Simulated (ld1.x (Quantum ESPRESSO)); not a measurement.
## Pseudopotential generation for curium (Cm): PAW, BLYP, scalar-relativistic.

| Property | Result |
| --- | --- |
| Element | Cm |
| Generator | ld1.x (Quantum ESPRESSO) 7.5 |
| Type | PAW |
| Functional | BLYP |
| Relativity | scalar-relativistic |
| Frozen core | [Xe] 4f14 5d10 5f7 |
| Valence charge | 11 |
| Reference configuration | 6s2 6p6 6d1 7s1.75 7p0.25 |
| Partial waves | 6s (bound): rcut 1.85, rcutus 2.10 bohr; 7s (bound): rcut 1.85, rcutus 2.10 bohr; 6p (bound): rcut 2.30, rcutus 2.85 bohr; 7p (bound): rcut 2.30, rcutus 2.85 bohr; 6d (bound): rcut 2.85, rcutus 3.45 bohr; 6d channel at 4 Ry: rcut 2.85, rcutus 3.45 bohr |
| Local potential | all-electron potential smoothed inside 1.95 bohr (lloc = -1) |
| Core correction | Bessel-smoothed model core, default radius (core density twice the valence density) |
| Augmentation charge | BG, radius 2.05 bohr |

All-electron outer shells of the reference configuration (BLYP, scalar-relativistic, ld1.x):

```json
{"shell": "5d", "level (eV)": "-121.16", "outermost node (bohr)": "0.40", "outermost maximum (bohr)": "0.73"}
{"shell": "6s", "level (eV)": "-56.26", "outermost node (bohr)": "0.72", "outermost maximum (bohr)": "1.23"}
{"shell": "6p", "level (eV)": "-26.14", "outermost node (bohr)": "0.82", "outermost maximum (bohr)": "1.49"}
{"shell": "5f", "level (eV)": "-6.95", "outermost node (bohr)": "0.40", "outermost maximum (bohr)": "0.91"}
{"shell": "7s", "level (eV)": "-4.68", "outermost node (bohr)": "1.60", "outermost maximum (bohr)": "3.19"}
{"shell": "6d", "level (eV)": "-2.19", "outermost node (bohr)": "0.98", "outermost maximum (bohr)": "2.25"}
{"shell": "7p", "level (eV)": "-1.20", "outermost node (bohr)": "2.06", "outermost maximum (bohr)": "4.82"}
```

Task: Is a potential produced?

Result: No. ld1.x (Quantum ESPRESSO) 7.5 stopped with "new_paw_hamiltonian: negative rho": the spherical valence density built from the smooth waves and the augmentation charge turned negative at some radius.

Run time: the run behind this lasted 0.48 s of wall time on one thread (processor not recorded).
